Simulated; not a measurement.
Problem. Neutral dubnium: order these configurations by energy. Calculated with a radial shooting solver on a logarithmic mesh with Libxc functionals: Dirac Kohn-Sham, BLYP, spin-unpolarised, spherical densities, finite nucleus; Fermi nuclear charge, rms radius of each element as measured or else 0.836 A^(1/3) + 0.57 fm. Sub-shells are occupied by j as written (lower j first in brackets). [Rn] 5f14 6d(3/2: 2, 5/2: 0) 7s2 7p(1/2: 1, 3/2: 0); [Rn] 5f14 6d(3/2: 3, 5/2: 0) 7s1 7p(1/2: 1, 3/2: 0); [Rn] 5f14 6d(3/2: 3, 5/2: 0) 7s2; [Rn] 5f14 6d(3/2: 4, 5/2: 0) 7s1.

Solution. From the lowest, in eV above it: [Rn] 5f14 6d(3/2: 3, 5/2: 0) 7s2 0.000; [Rn] 5f14 6d(3/2: 2, 5/2: 0) 7s2 7p(1/2: 1, 3/2: 0) 1.642; [Rn] 5f14 6d(3/2: 4, 5/2: 0) 7s1 3.027; [Rn] 5f14 6d(3/2: 3, 5/2: 0) 7s1 7p(1/2: 1, 3/2: 0) 4.180.

Time and hardware: 4 timed runs behind this took 0.3 to 5.3 s of wall time each, on one thread (processor not recorded).
